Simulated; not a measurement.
A set of 12 reactions (redistribution), with CCSD(T)/CBS values in kJ/mol:

| reaction | ΔE |
| --- | --- |
| `F[SiH2]N[SiH2]Cl` + `BN(C)[SiH2]Cl` → `CN([SiH2]Cl)[SiH2]Cl` + `BN[SiH2]F` | 7.1 |
| `F[SiH2][NH][AlH2]` + `[SiH3]BO[SiH3]` → `[AlH2][BH]O[SiH3]` + `F[SiH2]N[SiH3]` | 73.4 |
| `CBC[SiH2]C` + `F[CH2][SnH3]` → `C[SiH2][SnH3]` + `CBCCF` | -19.0 |
| `BC1C[SiH2]1` + `CO[SiH]([SiH3])Cl` → `BO[SiH]([SiH3])Cl` + `CC1C[SiH2]1` | -120.2 |
| `B[Si](Cl)(Cl)Cl` + `Cl[CH]([GeH3])Br` → `B[CH]([GeH3])Br` + `Cl[Si](Cl)(Cl)Cl` | -205.3 |
| `C[SiH](O)Cl` + `N[SiH](Cl)Br` → `C[Si](N)(O)Cl` + `Cl[SiH2]Br` | -5.7 |
| `CC1=CC(C(F)(F)F)=[O+][Ti-]([OH])([F])([F])[O]1` + `[OH][Ti]([F])([Cl])[SeH]` → `[OH][Ti]([F])([F])[SeH]` + `CC1=CC(C(F)(F)F)=[O+][Ti-]([OH])([F])([Cl])[O]1` | 5.9 |
| `C[SiH](O)Cl` + `CC(F)[SiH3]` → `C[Si](C)(O)Cl` + `FC[SiH3]` | -40.8 |
| `CO[SiH2][O][GeH3]` + `N[Si](O)(O)O` → `O[SiH2][O][GeH3]` + `CO[Si](N)(O)O` | -2.2 |
| `F[SiH2][NH][AlH2]` + `[SiH3][AlH][S][SiH3]` → `[AlH2][S][AlH][SiH3]` + `F[SiH2]N[SiH3]` | -14.2 |
| `C#[C][Al]([NH2])[F]` + `[NH2][Sn]([Cl])([Cl])[Cl]` → `C#[C][Al]([NH2])[NH2]` + `[F][Sn]([Cl])([Cl])[Cl]` | 64.1 |
| `CC1=CC(C(F)(F)F)=[O+][Ti-]([OH])([F])([F])[O]1` + `[OH][Ti]([OH])([F])[Cl]` → `[OH][Ti]([OH])([F])[F]` + `CC1=CC(C(F)(F)F)=[O+][Ti-]([OH])([F])([Cl])[O]1` | 4.5 |

Gas-phase electronic energies from the program, PBE0-D4/def2-TZVP geometries. CCSD(T)/CBS is the MP2 limit (def2-TZVPP, def2-QZVPP) plus CCSD(T) − MP2 in def2-TZVPP, frozen cores. This one scheme is used for every species. DFT in def2-TZVPP. B3LYP here is the variant with VWN-RPA as its local correlation; programs differ in this. Elements past krypton have def2 core potentials. For Br, Ge, Se, Sn, Ti outer-core shells are correlated without core-valence functions, which leaves a few kJ/mol of doubt a bond. Scalar relativity is left out up to krypton. Each species was taken in one conformer, which may not be the lowest. Close contacts that the SMILES don't draw, and that count in the energies: H···Al 2.01 Å in `[AlH2][S][AlH][SiH3]`.

Give the mean, mean absolute and largest difference (level minus CCSD(T)/CBS, kJ/mol) for: r2SCAN-D4, B3LYP-D4, ωB97X-V, PBE, PBE0, B3LYP, HF/def2-TZVPP, MP2/def2-TZVPP, SCS-MP2/def2-TZVPP, CCSD/def2-TZVPP, CCSD(T)/def2-TZVPP, HF/def2-QZVPP, MP2/def2-QZVPP, MP2/CBS(def2). (An estimate is asked.)

Computed: 
```csv
level,mean,mean absolute,largest
r2SCAN-D4,-0.5,3.0,8.1
B3LYP-D4,0.0,2.0,6.3
ωB97X-V,-0.5,1.7,-5.9
PBE,1.3,4.2,14.2
PBE0,-0.2,2.8,8.6
B3LYP,1.0,2.9,8.9
HF/def2-TZVPP,-1.4,5.6,-20.8
MP2/def2-TZVPP,0.4,2.8,-9.8
SCS-MP2/def2-TZVPP,0.8,2.0,5.2
CCSD/def2-TZVPP,0.2,1.5,-4.9
CCSD(T)/def2-TZVPP,0.6,1.2,4.1
HF/def2-QZVPP,-1.7,5.8,-21.2
MP2/def2-QZVPP,-0.1,2.5,-10.8
MP2/CBS(def2),-0.3,2.3,-11.3
```

The largest T1 diagnostic in the set is 0.024, for `[OH][Ti]([OH])([F])[Cl]` (customary mark 0.02).

CCSD(T)/CBS is a level of theory with its own doubt, and the functionals carry their triple-zeta basis error, so these figures describe this set and don't rank the functionals.

Wall times of runs on species here (5 to 19 atoms): PBE0-D4/def2-TZVPP single point (43 runs), 0.95 to 10 s each on 2 to 11 threads, plus one NVIDIA H100 GPU for 5 of the runs; B3LYP-D4/def2-TZVPP single point (43 runs), 1.4 to 15 s each on 2 to 11 threads, plus one NVIDIA H100 GPU for 5 of the runs; wB97X-V/def2-TZVPP single point (43 runs), 2.2 to 23 s each on 2 to 11 threads, plus one NVIDIA H100 GPU for 5 of the runs; MP2/def2-QZVPP single point (42 runs), 3.4 to 48 s each on 2 to 11 threads, plus one NVIDIA H100 GPU for 8 of the runs; PBE0-D4/def2-TZVP relaxation (43 runs), 10 s to 2.3 min each on 2 to 11 threads, plus one NVIDIA H100 GPU for 9 of the runs; PBE0-D4/def2-TZVP vibrational analysis (33 runs), 31 s to 8.9 min each on 2 to 4 threads, plus one NVIDIA H100 GPU for 2 of the runs. They ran on various AMD EPYC, Arm Neoverse and Intel Xeon processors (where recorded). Some hosts and some GPUs were shared with other jobs. The program was a development build.
